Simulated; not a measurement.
`[CH3][GeH2][SiH2]N` → `[CH3][GeH3]` + `N[SiH]` at 298.15 K and 1 bar (silylene formation by 1,1-elimination).

Calculated with an electronic-structure code (gas phase, PBE0-D4/def2-TZVP geometries, no zero-point term in ΔE). CCSD(T)/CBS is the MP2 limit (def2-TZVPP, def2-QZVPP) plus CCSD(T) − MP2 in def2-TZVPP, frozen cores. This one scheme is used for every species. For Ge outer-core shells are correlated without core-valence functions, which leaves a few kJ/mol of doubt a bond. Scalar relativity is left out up to krypton. Each species was taken in one conformer, which may not be the lowest.

```json
{"species": "`[CH3][GeH2][SiH2]N`", "CCSD(T)/CBS energy (Eh)": "-2463.39249", "H − E (kJ/mol)": "275.5", "S (J/(mol·K))": "383.5"}
{"species": "`[CH3][GeH3]`", "CCSD(T)/CBS energy (Eh)": "-2117.76728", "H − E (kJ/mol)": "170.1", "S (J/(mol·K))": "269.4"}
{"species": "`N[SiH]`", "CCSD(T)/CBS energy (Eh)": "-345.56329", "H − E (kJ/mol)": "99.2", "S (J/(mol·K))": "245.4"}
```

H − E and S are ideal-gas, rigid-rotor, harmonic terms from PBE0-D4/def2-TZVP, for one conformer and one mirror image of each species. 1 Eh = 2625.50 kJ/mol, R = 8.31446 J/(mol·K).

Task: By hand: ΔE, ΔH, ΔS and ΔG.

Result: ΔE = (-2117.76728) + (-345.56329) − (-2463.39249) = 0.06192 Eh = 162.6 kJ/mol. Δ(H − E) = 170.1 + 99.2 − 275.5 = -6.2, so ΔH = 156.4 kJ/mol. ΔS = 269.4 + 245.4 − 383.5 = 131.3 J/(mol·K). ΔG = 156.4 − 298.15 × (131.3)/1000 = 117.3 kJ/mol.

Task: By hand: the equilibrium constant, and the temperature at which ΔG would vanish if ΔH and ΔS stayed fixed.

Result: log₁₀ K = −ΔG/(RT ln 10) = -20.6. ΔG = 0 at ΔH/ΔS = 1191 K.

The number of gas molecules changes by +1, which sets the sign of ΔS. A doubt of 5 kJ/mol in ΔE shifts log₁₀ K by 0.9 here. Other conformers and mirror images would add mixing entropy, several J/(mol·K) or more a flexible species. Modes under 60 cm⁻¹, often nearly free rotors, make the harmonic entropy too high. These are equilibria of isolated gas molecules and say nothing of rates. Largest T1 diagnostic: 0.015 (customary marks: 0.02 for closed shells, 0.045 for open ones).

Wall-clock times of runs on species here (5 to 13 atoms): PBE0-D4/def2-TZVPP single point (3 runs), 0.96 to 3.8 s each on 2 to 4 threads; PBE0-D4/def2-TZVP relaxation (3 runs), 7 to 37 s each on 2 to 4 threads; MP2/def2-QZVPP single point (2 runs), 18 to 29 s each on 2 to 4 threads; CCSD(T)/def2-QZVPP single point, 30 s on 2 threads; CCSD(T)/def2-TZVPP single point (3 runs), 4.5 s to 3 min each on 2 to 4 threads; PBE0-D4/def2-TZVP vibrational analysis (3 runs), 22 s to 3.4 min each on 2 to 4 threads. They ran on AMD EPYC 7R13 or Intel Xeon Platinum 8259CL (where recorded). Some hosts were shared, so the times are rough. The program was a development build.
